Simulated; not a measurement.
Molecular dynamics, step by step

C₃H₉NSi, singlet, PBE0-D4/def2-SVP. Settings (timestep in fs, temperature in K, friction in 1/fs; T counts 42 degrees of freedom, while the starting velocities carry no drift of the centre of mass, so T starts below the set value):

```yaml
hamiltonian: {xc: pbe0, dispersion: d4}
md: {n_steps: 60, timestep: 0.25, temperature: 100, ensemble: nvt_langevin, seed: 599, friction: 0.05, initial_velocities: maxwell_boltzmann}
```

Start, the saddle point found with PBE0-D4 in triple zeta (not stationary at another level):

```
14
angstrom
Si -1.4776 -0.2296 1.2969
C 0.5413 -0.9621 0.5471
H -2.7085 -0.5803 0.5412
H -1.4330 -1.3168 2.3383
H -1.5572 0.9931 2.1381
N -0.8523 0.9030 -0.2640
C 0.2024 0.6047 -0.7359
C 1.2201 0.8859 -1.7493
H -0.2320 -1.2938 -0.1294
H 1.1621 -1.7881 0.9003
H 0.6847 -0.0655 1.1301
H 0.9229 1.7496 -2.3479
H 2.1792 1.0831 -1.2685
H 1.3479 0.0169 -2.3969
```

```
step  time (fs)  potential energy less the start (meV)  kinetic energy (meV)  T (K)
   0       0.00                                    0.0                 168.0     93
   4       1.00                                   14.8                 122.8     68
   8       2.00                                   32.2                  91.9     51
  12       3.00                                   40.5                  80.6     45
  16       4.00                                   42.1                  78.8     44
  20       5.00                                   51.3                 103.4     57
  24       6.00                                   71.7                  94.4     52
  28       7.00                                   83.7                 111.9     62
  32       8.00                                   86.1                 120.8     67
  36       9.00                                   76.3                 152.7     84
  40      10.00                                   74.2                 152.6     84
  44      11.00                                   79.5                 166.7     92
  48      12.00                                   77.1                 168.0     93
  52      13.00                                   62.7                 200.8    111
  56      14.00                                   49.2                 181.7    100
  60      15.00                                   39.5                 213.8    118
```

Step 32, positions (Å) and forces (eV/Å):

```json
{"atom": "Si1", "x": "-1.474", "y": "-0.224", "z": "1.276", "Fx": "-0.172", "Fy": "-0.416", "Fz": "0.342"}
{"atom": "C2", "x": "0.535", "y": "-0.965", "z": "0.535", "Fx": "-0.410", "Fy": "0.030", "Fz": "-0.390"}
{"atom": "H3", "x": "-2.748", "y": "-0.609", "z": "0.575", "Fx": "0.148", "Fy": "0.204", "Fz": "-0.118"}
{"atom": "H4", "x": "-1.447", "y": "-1.353", "z": "2.297", "Fx": "0.081", "Fy": "0.061", "Fz": "0.004"}
{"atom": "H5", "x": "-1.535", "y": "0.965", "z": "2.167", "Fx": "-0.051", "Fy": "0.141", "Fz": "0.081"}
{"atom": "N6", "x": "-0.844", "y": "0.915", "z": "-0.230", "Fx": "0.921", "Fy": "-0.026", "Fz": "-0.861"}
{"atom": "C7", "x": "0.214", "y": "0.608", "z": "-0.743", "Fx": "-1.338", "Fy": "-0.009", "Fz": "1.070"}
{"atom": "C8", "x": "1.223", "y": "0.905", "z": "-1.741", "Fx": "0.182", "Fy": "0.299", "Fz": "-0.456"}
{"atom": "H9", "x": "-0.277", "y": "-1.265", "z": "-0.166", "Fx": "0.682", "Fy": "0.162", "Fz": "0.570"}
{"atom": "H10", "x": "1.127", "y": "-1.853", "z": "0.842", "Fx": "-0.070", "Fy": "0.361", "Fz": "0.001"}
{"atom": "H11", "x": "0.740", "y": "-0.050", "z": "1.124", "Fx": "-0.149", "Fy": "-0.713", "Fz": "-0.267"}
{"atom": "H12", "x": "0.855", "y": "1.737", "z": "-2.389", "Fx": "0.503", "Fy": "-0.176", "Fz": "0.434"}
{"atom": "H13", "x": "2.191", "y": "1.091", "z": "-1.226", "Fx": "-0.336", "Fy": "0.263", "Fz": "-0.361"}
{"atom": "H14", "x": "1.382", "y": "0.032", "z": "-2.384", "Fx": "0.009", "Fy": "-0.182", "Fz": "-0.048"}
```

Last step (60):

```
14
angstrom
Si -1.4778 -0.2103 1.2651
C 0.5205 -0.9902 0.5083
H -2.7366 -0.5404 0.5433
H -1.4496 -1.3610 2.2498
H -1.6140 0.9614 2.2175
N -0.8182 0.9353 -0.2246
C 0.2063 0.5843 -0.7372
C 1.2328 0.9156 -1.7400
H -0.2739 -1.3147 -0.1744
H 1.1620 -1.8358 0.8291
H 0.6845 -0.1182 1.0974
H 0.8611 1.7510 -2.3487
H 2.1412 1.2082 -1.2312
H 1.4510 0.0151 -2.3371
```

Hardware: 8 CPU threads of an Intel Xeon Platinum 8488C, shared host. Wall time 50 s; peak host memory 0.65 GiB.
